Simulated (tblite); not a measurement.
Parent: `[CH2:1]=[C:2]([C:3]#[N:4])[CH2:5][SiH3:6]` with C1–C2–C5–Si6 99°, C4H7NSi.

The geometries are computed with GFN2-xTB (gas phase). One conformer each, not checked by frequencies here.

| coordinate of the parent | value |
| --- | --- |
| C1=C2 | 1.333 Å |
| C2–C3 | 1.416 Å |
| C3≡N4 | 1.147 Å |
| C2–C5 | 1.491 Å |
| C5–Si6 | 1.917 Å |
| C1–C2–C3 | 119.6° |
| C1–C2–C5 | 124.9° |
| C3–C2–C5 | 115.4° |
| C2–C3–N4 | 178.9° |
| C2–C5–Si6 | 110.7° |

How does the shared frame change in `[CH2:1]=[C:2]([C:3]#[N:4])[CH2:5][SiH2:6][CH2:7][O:8][CH3:9]` with C1–C2–C5–Si6 -99°, C2–C5–Si6–C7 -61°, C5–Si6–C7–O8 -56°, Si6–C7–O8–C9 169°, C6H11NOSi? Atoms pair as C1 = C1, C2 = C2, C3 = C3, N4 = N4, C5 = C5, Si6 = Si6 (parent first).

| parent | relative | value in the relative | change |
| --- | --- | --- | --- |
| C1=C2 | C1=C2 | 1.334 Å | +0.001 |
| C2–C3 | C2–C3 | 1.417 Å | +0.001 |
| C3≡N4 | C3≡N4 | 1.147 Å | 0.000 |
| C2–C5 | C2–C5 | 1.492 Å | +0.001 |
| C5–Si6 | C5–Si6 | 1.920 Å | +0.003 |
| C1–C2–C3 | C1–C2–C3 | 119.0° | -0.6 |
| C1–C2–C5 | C1–C2–C5 | 124.8° | -0.1 |
| C3–C2–C5 | C3–C2–C5 | 116.2° | +0.8 |
| C2–C3–N4 | C2–C3–N4 | 179.5° | +0.6 |
| C2–C5–Si6 | C2–C5–Si6 | 112.0° | +1.3 |

No shared bond changes by more than 0.004 Å. Bonds of the relative outside the shared frame: Si6–C7 1.904, C7–O8 1.415, O8–C9 1.404 Å. Point group C1 → C1.

How does the shared frame change in `[CH2:1]=[C:2]([C:3]#[N:4])[CH2:5][SiH2:6][Cl:7]` with C1–C2–C5–Si6 -100°, C2–C5–Si6–Cl7 59°, C4H6ClNSi? Atoms pair as C1 = C1, C2 = C2, C3 = C3, N4 = N4, C5 = C5, Si6 = Si6 (parent first).

| parent | relative | value in the relative | change |
| --- | --- | --- | --- |
| C1=C2 | C1=C2 | 1.333 Å | 0.000 |
| C2–C3 | C2–C3 | 1.416 Å | 0.000 |
| C3≡N4 | C3≡N4 | 1.147 Å | 0.000 |
| C2–C5 | C2–C5 | 1.495 Å | +0.004 |
| C5–Si6 | C5–Si6 | 1.918 Å | +0.001 |
| C1–C2–C3 | C1–C2–C3 | 119.8° | +0.2 |
| C1–C2–C5 | C1–C2–C5 | 124.7° | -0.2 |
| C3–C2–C5 | C3–C2–C5 | 115.4° | 0.0 |
| C2–C3–N4 | C2–C3–N4 | 178.9° | 0.0 |
| C2–C5–Si6 | C2–C5–Si6 | 111.1° | +0.4 |

Of the parent's bonds, C2–C5 changes most (+0.004 Å). Bonds of the relative outside the shared frame: Si6–Cl7 2.012 Å. Point group C1 → C1.

How does the shared frame change in `[CH2:1]=[C:2]([C:3]#[N:4])[CH2:5][SiH2:6][CH2:7][CH3:8]` with C1–C2–C5–Si6 95°, C2–C5–Si6–C7 65°, C5–Si6–C7–C8 -179°, C6H11NSi? Atoms pair as C1 = C1, C2 = C2, C3 = C3, N4 = N4, C5 = C5, Si6 = Si6 (parent first).

| parent | relative | value in the relative | change |
| --- | --- | --- | --- |
| C1=C2 | C1=C2 | 1.333 Å | 0.000 |
| C2–C3 | C2–C3 | 1.416 Å | 0.000 |
| C3≡N4 | C3≡N4 | 1.147 Å | 0.000 |
| C2–C5 | C2–C5 | 1.490 Å | -0.001 |
| C5–Si6 | C5–Si6 | 1.921 Å | +0.004 |
| C1–C2–C3 | C1–C2–C3 | 119.5° | -0.1 |
| C1–C2–C5 | C1–C2–C5 | 124.8° | -0.1 |
| C3–C2–C5 | C3–C2–C5 | 115.7° | +0.3 |
| C2–C3–N4 | C2–C3–N4 | 178.9° | 0.0 |
| C2–C5–Si6 | C2–C5–Si6 | 111.3° | +0.6 |

Of the parent's bonds, C5–Si6 changes most (+0.004 Å). Bonds of the relative outside the shared frame: Si6–C7 1.899, C7–C8 1.525 Å. Point group C1 → C1.

How does the shared frame change in `[CH2:1]=[CH:2][SiH2:3][CH2:4][C:5](=[CH2:6])[C:7]#[N:8]` with C1–C2–Si3–C4 -124°, C2–Si3–C4–C5 -59°, Si3–C4–C5–C6 100°, C6H9NSi? Atoms pair as C1 = C6, C2 = C5, C3 = C7, N4 = N8, C5 = C4, Si6 = Si3 (parent first).

```csv
parent,relative,value in the relative,change
C1=C2,C6=C5,1.334 Å,+0.001
C2–C3,C5–C7,1.416 Å,0.000
C3≡N4,C7≡N8,1.147 Å,0.000
C2–C5,C5–C4,1.490 Å,-0.001
C5–Si6,C4–Si3,1.923 Å,+0.006
C1–C2–C3,C6–C5–C7,119.5°,-0.1
C1–C2–C5,C6–C5–C4,125.0°,+0.1
C3–C2–C5,C7–C5–C4,115.5°,+0.1
C2–C3–N4,C5–C7–N8,179.1°,+0.2
C2–C5–Si6,C5–C4–Si3,110.9°,+0.2
```

Of the parent's bonds, C5–Si6 changes most (+0.006 Å). Bonds of the relative outside the shared frame: C1=C2 1.324, C2–Si3 1.882 Å. Point group C1 → C1.

How does the shared frame change in `[CH2:1]=[C:2]([C:3]#[N:4])[CH2:5][SiH2:6][NH:7][CH:8]=[O:9]` with C1–C2–C5–Si6 101°, C2–C5–Si6–N7 -54°, C5–Si6–N7–C8 -178°, Si6–N7–C8–O9 1°, C5H8N2OSi? Atoms pair as C1 = C1, C2 = C2, C3 = C3, N4 = N4, C5 = C5, Si6 = Si6 (parent first).

| parent | relative | value in the relative | change |
| --- | --- | --- | --- |
| C1=C2 | C1=C2 | 1.334 Å | +0.001 |
| C2–C3 | C2–C3 | 1.417 Å | +0.001 |
| C3≡N4 | C3≡N4 | 1.146 Å | -0.001 |
| C2–C5 | C2–C5 | 1.491 Å | 0.000 |
| C5–Si6 | C5–Si6 | 1.920 Å | +0.003 |
| C1–C2–C3 | C1–C2–C3 | 119.4° | -0.2 |
| C1–C2–C5 | C1–C2–C5 | 125.0° | +0.1 |
| C3–C2–C5 | C3–C2–C5 | 115.6° | +0.2 |
| C2–C3–N4 | C2–C3–N4 | 179.3° | +0.4 |
| C2–C5–Si6 | C2–C5–Si6 | 111.6° | +0.9 |

No shared bond changes by more than 0.004 Å. Bonds of the relative outside the shared frame: Si6–N7 1.758, N7–C8 1.342, C8=O9 1.206 Å. Point group C1 → C1.

Cost: 6 timed runs behind this (GFN2-xTB geometry optimisation; inputs of 13 to 20 atoms) took 0.32 to 1.4 s of wall time each (median 0.74 s), on one thread of Arm Neoverse V1 or Arm Neoverse V2. The hosts were shared with other jobs, which can slow a run.
